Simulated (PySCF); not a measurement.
C7H8S.
Numbering: `[CH3:1][S:2][CH:3]=[C:4]1[CH:5]=[CH:6][CH:7]=[CH:8]1` (hydrogens: H9, H10, H11 on C1; H12 on C3; H13 on C5; H14 on C6; H15 on C7; H16 on C8)

Torsions of this conformer, `[CH3:1][S:2][CH:3]=[C:4]1[CH:5]=[CH:6][CH:7]=[CH:8]1`: C1–S2–C3–C4 180°.

The closed-shell ground state was solved at several levels (PySCF, density fitting, gas phase, non-relativistic). One conformer (not necessarily the lowest) at the GFN2-xTB geometry, without solvent, vibrations or thermal averaging.

```json
{"level": "PBE0/def2-SVPD", "basis functions": "231", "total energy (Eh)": "-668.9297", "HOMO (eV)": "-6.10", "LUMO (eV)": "-1.83", "gap (eV)": "4.27", "dipole (D)": "3.00"}
{"level": "CAM-B3LYP/def2-SVPD", "basis functions": "231", "total energy (Eh)": "-669.2370", "HOMO (eV)": "-7.35", "LUMO (eV)": "-0.80", "gap (eV)": "6.55", "dipole (D)": "2.85"}
```

Problem. What might PBE0/pcSseg-1 (183 basis functions) give for the same quantities?

Solution. Total energy -669.1786 Eh, HOMO -6.09 eV, LUMO -1.79 eV, gap 4.30 eV, dipole 3.05 D.

Problem. Over all these levels, which gives the widest orbital gap and which the narrowest?

Solution. CAM-B3LYP/def2-SVPD (range-separated hybrid) has the widest, 6.55 eV, and PBE0/def2-SVPD (global hybrid, 25 % exact exchange) the narrowest, 4.27 eV. The two share the basis. From the narrowest to the widest the HOMO moves by -1.25 eV and the LUMO by +1.03 eV.

Problem. How far do the dipole and the HOMO energy spread over the levels?

Solution. The dipole runs from 2.85 to 3.05 D (mean 2.97 D) and the HOMO from -7.35 to -6.09 eV.

Wall time of the runs with 16 atoms in the input: PBE0/pcSseg-1 NMR shielding, 30 s on one thread of Arm Neoverse V1; TDDFT PBE0/def2-SVPD, 39 s on one thread of Arm Neoverse V1; TDDFT CAM-B3LYP/def2-SVPD, 62 s on one thread of Arm Neoverse V2. The times give a sense of scale, and aren't a controlled comparison. The hosts were shared with other jobs.
